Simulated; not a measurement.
`[Li][O][Si](C)(C)C` + H₂ → `C[SiH](C)C` + `[Li][OH]`  (hydrogenolysis of the Si–O bond)

Computed with an electronic-structure code on PBE0-D4/def2-TZVP structures; ΔE is electronic, products minus reactants. CCSD(T)/CBS is the MP2 limit (def2-TZVPP, def2-QZVPP) plus CCSD(T) − MP2 in def2-TZVPP, frozen cores. This one scheme is used for every species. Functionals use def2-TZVPP. HSE06 is defined as in plane-wave codes. For Li outer-core shells are correlated without core-valence functions, which leaves a few kJ/mol of doubt a bond. One conformer a species, not always the lowest.

```
             level  ΔE (kJ/mol)  difference from CCSD(T)/CBS
            PBE-D4        107.9                        -11.9
            B97M-V        119.0                         -0.8
          HSE06-D4        110.2                         -9.6
          BHLYP-D4        119.5                         -0.3
           ωB97M-V        116.9                         -2.9
          PBE-QIDH        115.9                         -3.9
            revPBE         97.5                        -22.3
              BLYP        102.5                        -17.3
           r2SCANh        119.3                         -0.5
         CAM-B3LYP        109.8                        -10.0
           LC-ωPBE        106.1                        -13.7
       HF/def2-SVP        108.4                        -11.4
     CCSD/def2-SVP        114.1                         -5.7
CCSD(T)/def2-TZVPP        121.7                          1.9
      HF/CBS(def2)        113.0                         -6.8
     MP2/CBS(def2)        123.4                          3.6
       CCSD(T)/CBS        119.8                            0
```

Largest T1 diagnostic among the species: 0.013.

In def2-TZVPP, CCSD(T) changes the Hartree–Fock value by +9.7 kJ/mol (the triples alone add +3.6 kJ/mol) and MP2 changes it by +13.2 kJ/mol. The D4 term adds +10.3 kJ/mol with B3LYP and +5.8 kJ/mol with PBE0; it sums over pairs of atoms, weighted by their polarisabilities, and B3LYP, whose exchange is more repulsive, gets the larger term. Leaving LDA and LC-ωPBE aside and taking each functional with its dispersion term where it has one, the values, not all of them listed here, spread over 14.0 kJ/mol, from PBE-D4 to r2SCAN-D4. LDA lies +7.7 kJ/mol from PBE without D4.

B3LYP here is the variant with VWN-RPA as its local correlation; programs differ in this.

CCSD(T)/CBS has its own doubt, a few kJ/mol and more with outer-core shells, so smaller differences from it don't rank the levels.

Wall times of runs on species here (2 to 15 atoms): CCSD(T)/def2-QZVPP single point (2 runs), 0.15 to 3.2 s each on 2 threads; LC-wPBE/def2-TZVPP single point (2 runs), 0.71 to 6.5 s each on 2 threads, plus one NVIDIA H100 GPU for one of the runs; wB97M-V/def2-TZVPP single point (4 runs), 0.15 to 19 s each on 2 to 4 threads, plus one NVIDIA H100 GPU for one of the runs; PBE0-D4/def2-TZVP vibrational analysis (4 runs), 0.15 s to 4.1 min each on 2 to 4 threads, plus one NVIDIA H100 GPU for one of the runs. The processor was AMD EPYC 7R13 (where recorded). Some hosts and some GPUs were shared, so the times are rough. The program was a development build.
